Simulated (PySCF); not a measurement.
The same groups moved round the core (quinoline methyl). All species are isolated molecules in the gas phase. Strings in code marks are SMILES.

The HOMO from two functionals at the same geometries (B3LYP-D3(BJ)/def2-SVP), both in PySCF: PBE-D3(BJ)/def2-TZVP and TPSSh-D3(BJ)/def2-TZVP. 

| species | PBE-D3(BJ)/def2-TZVP (eV) |
|---|---|
| `Cc1ccc2ccccc2n1` | -5.76 |
| `Cc1ccc2cccnc2c1` | -5.77 |
| `Cc1cccc2cccnc12` | -5.69 |
| `c1(C)c2c(cccc2)ncc1` | -5.78 |
| `Cc1cnc2ccccc2c1` | -5.78 |

Q: What does TPSSh-D3(BJ)/def2-TZVP give for each?

A: 
- `Cc1ccc2ccccc2n1`: -6.13
- `Cc1ccc2cccnc2c1`: -6.11
- `Cc1cccc2cccnc12`: -6.01
- `c1(C)c2c(cccc2)ncc1`: -6.13
- `Cc1cnc2ccccc2c1`: -6.11
Over these rows, drawn at random from the members with no instability flagged (it was tested for open shells, ions and some series alone), PBE minus TPSSh-D3(BJ): mean +0.34 eV, from +0.32 eV to +0.36 eV.
